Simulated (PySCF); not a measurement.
An EPR job on `[SiH3]P([SiH3])[SiH2]O[C]=O` [radical].

Method: UKS B3LYP, pcH-1 on C H O P Si, non-relativistic, mean-field spin-orbit, GIAO (PySCF 2.14.0). Geometry: GFN2-xTB. A driver script takes a list of jobs; this job's settings line and coordinates (Å) are shown.

Command:
```bash
OMP_NUM_THREADS=1 python probes_run.py task.json out
```

Input:
```
{"job": {"kind": "epr", "basis": "pcH-1"}, "charge": 0, "multiplicity": 2}
O      0.603825    -1.150977    -1.644950
C      1.654577    -0.567851    -1.613158
O      2.213901     0.103719    -0.688898
Si     1.648257     0.455250     0.884692
P     -0.543579     0.289537     0.993339
Si    -1.217003     1.734463    -0.565074
Si    -1.040057    -1.759716     0.153021
H      2.307373    -0.540955     1.718188
H      2.171419     1.806284     1.003736
H     -2.677036     1.687783    -0.530649
H     -0.712362     3.048338    -0.160852
H     -0.735381     1.431156    -1.914703
H     -2.032603    -2.194444     1.154902
H      0.098920    -2.660516     0.294609
H     -1.744666    -1.674084    -1.117427
```

Output:
```
UKS, coarse grid
  cycle   1  E = -1403.08953075  |g| = 6.71e-01
  cycle   2  E = -1402.65094243  |g| = 1.27e+00
  cycle   3  E = -1403.21126452  |g| = 2.73e-01
  cycle   4  E = -1403.23603619  |g| = 9.39e-02
  cycle   5  E = -1403.23879864  |g| = 2.11e-02
  cycle   6  E = -1403.23898236  |g| = 5.65e-03
  cycle   7  E = -1403.23900065  |g| = 1.61e-03
  cycle   8  E = -1403.23900154  |g| = 7.11e-04
UKS, final grid
  cycle   1  E = -1403.23895849  |g| = 9.73e-04
  cycle   2  E = -1403.23895792  |g| = 1.56e-03
  cycle   3  E = -1403.23895899  |g| = 3.05e-04
  cycle   4  E = -1403.23895903  |g| = 6.96e-05
  cycle   5  E = -1403.23895903  |g| = 4.70e-05
  cycle   6  E = -1403.23895903  |g| = 1.62e-05
E = -1403.23895903 Eh   <S^2> = 0.7531 (exact 0.7500)
g shifts (ppm)      1          2          3
  rmc          -241       -241       -241
  gc             42          9       -158
  oz_so       -4369       -342       2071
  total       -4569       -575       1672
hyperfine (MHz)  atom isotope    a_iso     a_fc   dipolar eigenvalues
    0   17O     -64.64     -64.78    -87.04     38.94     48.10
    1   13C     625.64     625.93    -51.78    -43.50     95.28
    2   17O    -203.90    -203.96    -28.79     12.44     16.35
    3  29Si     -23.16     -23.19    -15.25      7.43      7.82
    4   31P      -2.93      -2.84    -15.87    -15.39     31.27
    5  29Si      -4.68      -4.69     -0.94      0.38      0.56
    6  29Si      -3.00      -2.99     -0.36     -0.02      0.38
    7    1H       2.47       2.46     -1.84     -1.33      3.16
    8    1H       2.86       2.86     -1.86     -1.24      3.10
    9    1H      -0.42      -0.42     -0.68     -0.46      1.14
   10    1H      -0.23      -0.23     -0.79     -0.55      1.34
   11    1H       0.34       0.34     -2.05     -1.66      3.72
   12    1H       8.18       8.18     -0.79     -0.54      1.33
   13    1H       4.80       4.80     -2.17     -1.78      3.95
   14    1H       2.86       2.86     -2.10     -1.70      3.80
```

rmc, gc and oz_so are the mass-correction, gauge-correction and orbital-Zeeman/spin–orbit parts of the g shift along its three principal axes; a_iso is the isotropic hyperfine coupling and a_fc its Fermi-contact part. Atoms in this output count from 0.

Task: How far is ⟨S²⟩ from the pure-spin value?

Result: S = 0.5 gives S(S+1) = 0.75; the run has 0.7531, 0.0031 more.

Summary of the converged run: ⟨S²⟩ 0.753; g_iso 2.0012.

Isolated species at its GFN2-xTB geometry (one conformer only).

Hardware: Arm Neoverse V1, one thread, shared host. Cost: 2.1 min (with the writing of density and orbital grids), 1.1 GiB resident at most.
Labels such as C1 count atoms from 1, the log's own numbers from 0.
